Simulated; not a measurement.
Results of a calculation; reference values are marked as such.
F, configuration [He] 2s2 2p5. Code: a radial shooting solver on a logarithmic mesh with Libxc functionals. Model: scalar-relativistic Kohn-Sham, PBE, spin-polarised, spherical densities, point nucleus; open shells are filled with parallel spins first.

Unscreened Slater integrals over Kohn-Sham orbitals (cm^-1). They are taken over the spin-up orbitals.

| integral | value |
|---|---|
| F0(2p,2p) | 189290 |
| F2(2p,2p) | 83218 |
| F0(2p,2s) | 194160 |
| G1(2p,2s) | 116810 |
| F0(2p,1s) | 278240 |
| G1(2p,1s) | 29257 |
| F0(2s,2s) | 200540 |
| F0(2s,1s) | 286480 |
| G0(2s,1s) | 20655 |
| F0(1s,1s) | 1172600 |

Derived for the open shells (J is the average intra-shell exchange parameter used in DFT+U). 2p: J = F2/5 = 16640 cm^-1.

Timing: the run behind this took 0.09 s of wall time on one thread of Arm Neoverse V2. The host was shared, so the time is rough.
